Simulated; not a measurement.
Reactions of CH5ISi (`[SiH3]CI`).

Calculated with an electronic-structure code (gas phase, PBE0-D4/def2-TZVP geometries, no zero-point term in ΔE). CCSD(T)/CBS adds triple-zeta CCSD(T) − MP2 to the extrapolated MP2 energy (def2 sets, frozen cores). This one scheme is used for every species. Double bonds are as drawn, so ΔE can hold a change between cis and trans. Functionals use def2-TZVPP. Elements past krypton have def2 core potentials. For Ga, I outer-core shells are correlated without core-valence functions, which leaves a few kJ/mol of doubt a bond. Scalar relativity is left out up to krypton. One conformer a species, not always the lowest.

| reaction | CCSD(T)/CBS(def2) (kcal/mol) |
| --- | --- |
| `[SiH3]CI` + `[BH2][GaH][CH3]` → `[BH2][GaH][SiH3]` + `CCI` | ? |
| `[SiH3]CI` + `[NH2][AlH][OH]` → `[OH][AlH][NH][SiH3]` + `CI` | -12.9 |
| `[SiH3]CI` + `C=CB(C)Cl` → `C=CB(C)[SiH3]` + `ClCI` | 48.1 |
| `[SiH3]CI` + `CC(=N)O` → `C/C(O)=N\[SiH3]` + `CI` | ? |
| `[SiH3]CI` + `CCSCS` → `[SiH3]CSCS` + `CCI` | 0.4 |
| `[SiH3]CI` + `ClC(Cl)C(Cl)(Cl)Cl` → `Cl[SiH2]CI` + `ClCC(Cl)(Cl)Cl` | ? |
| `[SiH3]CI` + `CBC` → `CB(C)C[SiH3]` + HI | -15.5 |
| `[SiH3]CI` + H₂ → `CI` + SiH₄ | -5.1 |
| `[SiH3]CI` + `B/C=C/O` → `B/C=C/O[SiH3]` + `CI` | -17.5 |
| `[SiH3]CI` + `O=CO` → `O=COCI` + SiH₄ | 20.6 |

Question: Fill in the missing values. (Estimate.)

Answer: Computed: `[SiH3]CI` + `[BH2][GaH][CH3]` → `[BH2][GaH][SiH3]` + `CCI`: +1.2 kcal/mol; `[SiH3]CI` + `CC(=N)O` → `C/C(O)=N\[SiH3]` + `CI`: -10.8 kcal/mol; `[SiH3]CI` + `ClC(Cl)C(Cl)(Cl)Cl` → `Cl[SiH2]CI` + `ClCC(Cl)(Cl)Cl`: -43.7 kcal/mol.

Largest T1 diagnostic: 0.016, for `O=CO`.

Wall times of runs on species here (2 to 16 atoms): PBE0-D4/def2-TZVPP single point (26 runs), 0.05 to 6.5 s each on 2 to 4 threads, plus one NVIDIA H100 GPU for one of the runs; PBE0-D4/def2-TZVP vibrational analysis (20 runs), 0.15 s to 4.9 min each on 2 to 4 threads, plus one NVIDIA H100 GPU for one of the runs. They ran on various AMD EPYC, Arm Neoverse and Intel Xeon processors (where recorded). Some hosts and some GPUs were shared, and the program was a development build.
